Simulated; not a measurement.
Basis sets compared for Cu(NCMe)(NH2) (C2H5CuN2). The state is a singlet with charge 0. Geometry PBE-D4/def2-SVP. The program on 4 threads of Arm Neoverse V1 on a shared host; times are rough, and most runs start from earlier orbitals.

```xyz
10

Cu    0.651   -0.982   -1.285
N    -0.083    0.084   -0.021
C    -0.540    0.765    0.822
C    -1.108    1.598    1.865
H    -1.886    2.272    1.452
H    -0.319    2.220    2.336
H    -1.571    0.970    2.654
N     1.329   -2.005   -2.626
H     2.351   -1.910   -2.723
H     1.176   -3.014   -2.473
```

The 6-31G sets use Cartesian d functions. B3LYP takes the VWN-RPA correlation.

Binding counts from free atoms (Cu doublet, N quartet, C triplet, H doublet) in the same basis, without a counterpoise term.

```json
{"level": "HF/STO-3G", "functions": "43", "energy (Eh)": "-1805.3429", "HOMO (eV)": "-2.38", "LUMO (eV)": "4.81", "binding per atom (eV)": "–", "wall time": "0.5 s"}
{"level": "HF/6-31G", "functions": "75", "energy (Eh)": "-1826.0868", "HOMO (eV)": "-7.34", "LUMO (eV)": "2.80", "binding per atom (eV)": "2.46", "wall time": "0.45 s"}
{"level": "PBE-D4/def2-SVP", "functions": "112", "energy (Eh)": "-1828.4015", "HOMO (eV)": "-3.41", "LUMO (eV)": "-1.36", "binding per atom (eV)": "4.08", "wall time": "1.1 s"}
{"level": "PBE-D4/def2-TZVP", "functions": "199", "energy (Eh)": "-1828.8750", "HOMO (eV)": "-3.87", "LUMO (eV)": "-1.61", "binding per atom (eV)": "4.02", "wall time": "2 s"}
{"level": "r2SCAN-D4/def2-TZVP", "functions": "199", "energy (Eh)": "-1829.2206", "HOMO (eV)": "-4.00", "LUMO (eV)": "-1.41", "binding per atom (eV)": "3.88", "wall time": "4 s"}
{"level": "B3LYP-D4/6-31G", "functions": "75", "energy (Eh)": "-1828.9587", "HOMO (eV)": "-4.43", "LUMO (eV)": "-0.66", "binding per atom (eV)": "3.89", "wall time": "1.1 s"}
{"level": "B3LYP-D4/def2-TZVP", "functions": "199", "energy (Eh)": "-1829.4004", "HOMO (eV)": "-4.71", "LUMO (eV)": "-0.97", "binding per atom (eV)": "3.87", "wall time": "2.8 s"}
{"level": "PBE0-D4/def2-SVP", "functions": "112", "energy (Eh)": "-1828.4030", "HOMO (eV)": "-4.45", "LUMO (eV)": "-0.54", "binding per atom (eV)": "3.90", "wall time": "1.4 s"}
{"level": "PBE0-D4/def2-TZVP", "functions": "199", "energy (Eh)": "-1828.8643", "HOMO (eV)": "-4.89", "LUMO (eV)": "-0.72", "binding per atom (eV)": "3.85", "wall time": "2.9 s"}
```

(1) Estimate the rows for PBE-D4/def2-TZVPD, r2SCAN-D4/def2-TZVPD, PBE0-D4/def2-TZVPD.

## Answers

(1) 
```tsv
level	functions	energy (Eh)	HOMO (eV)	LUMO (eV)	binding per atom (eV)	wall time
PBE-D4/def2-TZVPD	241	-1828.8801	-4.07	-1.72	4.03	2.9 s
r2SCAN-D4/def2-TZVPD	241	-1829.2245	-4.16	-1.51	3.89	5.5 s
PBE0-D4/def2-TZVPD	241	-1828.8686	-5.06	-0.84	3.87	3.7 s
```
